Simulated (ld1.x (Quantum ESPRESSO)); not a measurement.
## Logarithmic derivatives: Sc, TM

```
Element                 : Sc (Z = 21)
Generator               : ld1.x (Quantum ESPRESSO) 7.5
Type                    : norm-conserving Troullier–Martins (Kleinman–Bylander form)
Functional              : LDA (PZ)
Relativity              : scalar-relativistic
Frozen core             : [Ar]
Valence charge          : 3
Reference configuration : 3d1.5 4s1.5 4p0
Partial waves           : 4s (bound): rc 3.35 bohr; 4p (bound, empty): rc 3.80 bohr; 3d (bound): rc 1.35 bohr
Local potential         : the d channel
Core correction         : a·sin(br)/r model core inside 0.95 bohr
```

The phase is arctan(r·u′/u) with u = r·R(r), unwrapped; energies in Ry, scanned from -2 to 5 Ry. A pole is an energy at which the radial function vanishes at the test radius. The pseudo phase is shifted by a multiple of π to meet the all-electron one at the reference energy, and phase errors are pseudo minus all-electron; the curves can meet again beyond the range given. Levels narrower than the energy grid can be missing from the lists of poles.

```
channel  radius (bohr)  reference energy (Ry)  poles, all-electron      poles, pseudo  unbroken range about the reference energy with phases within 0.05 rad  phase error 1 Ry above the reference energy (rad)
      s           4.10                  -0.29           0.23, 3.31   0.20, 1.26, 4.05                                                              below 0.6                                             -0.116
      p           4.10                  -0.10           0.72, 3.87         0.67, 2.79                                                              below 1.1                                             -0.029
      d           4.10                  -0.17    -0.09, 1.66, 4.75  -0.09, 1.67, 4.84                                                              below 2.8                                             +0.007
```

Note: ghost states, extra bound levels that the all-electron valence spectrum of the same l lacks: s at -203.9 eV, p at -86.5 eV. A true bound ghost makes a file unfit for plane-wave use.

Phases in the p channel:

```csv
E (Ry),all-electron,pseudo
-2.00,1.387,1.385
-1.76,1.372,1.370
-1.52,1.353,1.351
-1.28,1.328,1.327
-1.04,1.293,1.291
-0.80,1.238,1.236
-0.56,1.138,1.136
-0.32,0.896,0.894
-0.08,-0.011,-0.011
0.16,-1.113,-1.119
0.40,-1.417,-1.427
0.64,-1.542,-1.557
0.88,-1.619,-1.646
1.12,-1.685,-1.739
1.36,-1.759,-1.896
1.60,-1.872,-2.465
1.84,-2.122,-4.095
2.08,-3.002,-4.483
2.32,-4.103,-4.604
2.56,-4.415,-4.669
2.80,-4.536,-4.714
3.04,-4.601,-4.753
3.28,-4.644,-4.793
3.52,-4.676,-4.841
3.76,-4.701,-4.913
4.00,-4.724,-5.055
4.24,-4.746,-5.511
4.48,-4.769,-6.949
4.72,-4.795,-7.490
4.96,-4.827,-7.644
```

Timing: the run behind this took 2.7 s of wall time on one thread (processor not recorded).
